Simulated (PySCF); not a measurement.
One of the candidates below gave these computed data.

All candidates are C6H11NO2Si.

| technique | computed result |
| --- | --- |
| Rotational structure | rotational constants A, B, C: 1.617, 0.694, 0.544 GHz [GFN2-xTB] |
| 1H NMR | chemical shifts (computed TMS as zero) by class: 7.41 (1 H), 4.94 (2 H), 3.84 (3 H), 3.46 (3 H), 1.42 (2 H) ppm [GIAO PBE0/pcSseg-1] |
| 13C NMR | chemical shifts (computed TMS as zero) by class: 209.0 (1 C), 160.7 (1 C), 54.3 (1 C), 45.8 (1 C), 32.3 (1 C), 13.2 (1 C) ppm [GIAO PBE0/pcSseg-1] |
| Dipole | 2.51 D [PBE0/pcSseg-1] |
| NMR, other nuclei | isotropic shieldings of nuclei other than C and H, by class: -100 (1 N), -63 (1 O), 341 (1 O), 366 (1 Si) ppm [GIAO PBE0/pcSseg-1] |

The electronic properties come from PySCF, for the isolated species, density fitting. Levels stand in brackets. Geometry: GFN2-xTB, one conformer, isolated molecule. GFN2-xTB frequencies show an imaginary mode (40i cm⁻¹), so this geometry is no minimum at that level. NMR values are class means; diastereotopic atoms form classes of their own.

Question: Which candidate is it?
A. `CC(C)OC(=O)[SiH2]CC#N`
B. `C/N=C\C(=C=O)C[SiH2]OC`
C. `NC(=O)/C=C/C(=O)CC[SiH3]`

Answer: B. It is `C/N=C\C(=C=O)C[SiH2]OC`. Numbering: `[CH3:1]/[N:2]=[CH:3]\[C:4](=[C:5]=[O:6])[CH2:7][SiH2:8][O:9][CH3:10]`. Its formula, C6H11NO2Si, gives 3 degrees of unsaturation: 0 rings and 3 π bonds in the structure found. 6 carbons fall into 6 classes; from least to most shielded: central carbon of a ketene [C5] (209.0 ppm), imine carbon [C3] (160.7 ppm), methoxy carbon [C10] (54.3 ppm), N-methyl carbon [C1] (45.8 ppm), outer carbon of cumulated double bonds [C4] (32.3 ppm), sp3 carbon bound to silicon [C7] (13.2 ppm). Hydrogen classes from least to most shielded: 1 H on an imine carbon, C3 (7.41 ppm), 2 H on an oxygen-bound silicon, Si8 (4.94 ppm), 3 H on a methoxy carbon, C10 (3.84 ppm), 3 H on an N-methyl carbon, C1 (3.46 ppm, a mean of values up to 1.5 ppm apart in this geometry), 2 H on an sp3 carbon bound to silicon, C7 (1.42 ppm, a mean of values up to 0.7 ppm apart in this geometry). The other shieldings belong to: -100 ppm, imine nitrogen [N2]; -63 ppm, oxygen bonded to C [O6]; 341 ppm, silyl ether oxygen [O9]; 366 ppm, oxygen-bound silicon [Si8]. The optimised geometry has point group C1 and is an asymmetric top.

The others, at the same levels:
- `CC(C)OC(=O)[SiH2]CC#N` fails: it has 5 carbon classes against 6; its computed 13C shifts are 182.7 (1 C), 122.8 (1 C), 69.6 (1 C), 23.9 (2 C), -1.2 (1 C) ppm, 1H shifts are 5.48 (1 H), 4.39 (2 H), 1.79 (2 H), 1.40 (6 H) ppm and rotational constant A is 1.447 GHz (against 1.617 GHz).
- `NC(=O)/C=C/C(=O)CC[SiH3]` fails: its computed 13C shifts are 209.6 (1 C), 165.2 (1 C), 143.4 (1 C), 140.9 (1 C), 44.8 (1 C), 4.2 (1 C) ppm, 1H shifts are 7.35 (1 H), 6.82 (1 H), 5.21 (1 H), 4.93 (1 H), 4.12 (3 H), 2.87 (2 H), 0.78 (2 H) ppm and rotational constant A is 3.573 GHz (against 1.617 GHz).

Each candidate is one conformer, not necessarily the lowest. The conformers computed, where there is a choice (atom-mapped SMILES and torsion angles):
- `[CH3:1]/[N:2]=[CH:3]\[C:4](=[C:5]=[O:6])[CH2:7][SiH2:8][O:9][CH3:10]`: N2–C3–C4–C5 4°, C3–C4–C7–Si8 -79°, C4–C7–Si8–O9 61°, C7–Si8–O9–C10 -178°
- `[CH3:1][CH:2]([CH3:3])[O:4][C:5](=[O:6])[SiH2:7][CH2:8][C:9]#[N:10]`: C1–C2–O4–C5 90°, C2–O4–C5–O6 -3°, O4–C5–Si7–C8 -22°, C5–Si7–C8–C9 -51°

The conformers of `NC(=O)/C=C/C(=O)CC[SiH3]` aren't listed.

Cost: 3 timed runs behind this (PBE0/pcSseg-1 NMR shielding; inputs of 21 atoms) needed 60 s to 2 min of wall time each, on one thread of Arm Neoverse N1 or Arm Neoverse V2. The hosts were shared with other jobs, which can slow a run.
